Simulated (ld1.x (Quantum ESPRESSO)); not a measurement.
# Building the TM potential for Cm (Wu–Cohen, scalar-relativistic).

* Element: curium
* Generator: ld1.x (Quantum ESPRESSO) 7.5
* Type: norm-conserving Troullier–Martins (Kleinman–Bylander form)
* Functional: Wu–Cohen
* Relativity: scalar-relativistic
* Frozen core: [Rn] 5f7
* Valence charge: 3
* Reference configuration: 6d1 7s1 7p0 (charge +1)
* Partial waves: 7s (bound): rc 2.75 bohr; 7p (bound, empty): rc 3.00 bohr; 6d (bound): rc 2.70 bohr; 6f channel at 0.5 Ry: rc 2.50 bohr
* Local potential: all-electron potential smoothed inside 2.80 bohr (lloc = -2)
* Core correction: a·sin(br)/r model core, default radius (core density twice the valence density)

All-electron outer shells of the reference configuration (Wu–Cohen, scalar-relativistic, ld1.x):

```
shell  level (eV)  outermost node (bohr)  outermost maximum (bohr)
   5f      -13.22                   0.40                      0.91
   7s       -9.89                   1.60                      3.07
   6d       -7.86                   0.98                      2.19
   7p       -5.38                   2.03                      4.20
```

Calculated quality:

```
Cutoffs needed           : 10 Ry and 18 Ry (the cutoffs (Ry, on a coarse ladder) from which the occupation-weighted sum of valence levels, in a spherical-Bessel basis at the reference potential, stays within 10 and 1 mRy of its value at 400 Ry)
Ghost test               : ghost states, extra bound levels that the all-electron valence spectrum of the same l lacks: f at -27.8 eV, s at -1.18 eV; a true bound ghost makes a file unfit for plane-wave use (spherical-Bessel basis up to 400 Ry, 20 bohr box)
Largest excitation error : -68 meV (all-electron minus pseudo) for 6d1 7s0 7p0, out of 7 test configurations
```

Generation and tests took about 1.9 s on one core of a shared server CPU.
